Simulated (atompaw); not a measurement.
## Building the PAW (atompaw) potential for californium (Cf) (PBE, scalar-relativistic).

Cf, PAW, made with atompaw 4.2.0.5 (PBE, scalar-relativistic). Core [Xe] 4f14 5d10 5f9, reference 6s2 6p6 6d0 7s0 7p0 (charge +3). Waves: 6s (bound): rc 2.40 bohr; 7s (bound, empty): rc 2.25 bohr; 6p (bound): rc 2.00 bohr; 7p (bound, empty): rc 3.00 bohr; 6d (bound, empty): rc 3.00 bohr; 6d channel at -0.1 Ry: rc 3.00 bohr. Local part: bessel scheme, radius 2.05 bohr. Core correction: smooth core density matched at 1.90 bohr. Augmentation charge: besselshape compensation charge, radius 2.90 bohr; PAW radius 3.00 bohr; waves and projectors: custom polynom gramschmidtortho.

What the tests gave:

```
Cutoffs needed                                           : 15 Ry and 30 Ry (the cutoffs (Ry, on a coarse ladder) from which the occupation-weighted sum of valence levels, in a spherical-Bessel basis at the reference potential, stays within 10 and 1 mRy of its value at 400 Ry)
Ghost test                                               : no extra level below or beside the all-electron valence levels (s, p, d, f tested) (spherical-Bessel basis up to 400 Ry, 20 bohr box)
Lowest eigenvalue of the overlap operator                : 0.46 (s channel)
Overlap eigenvalues printed by atompaw (projector basis) : 0.548, 0.584, 1.31, 6.19, 148, 194
Share of each valence orbital outside the PAW sphere     : 6s 0 %, 7s 48 %, 6p 1 %, 7p 76 %, 6d 20 %
```

Generation and tests took about 8.4 s on one core of a shared server CPU.
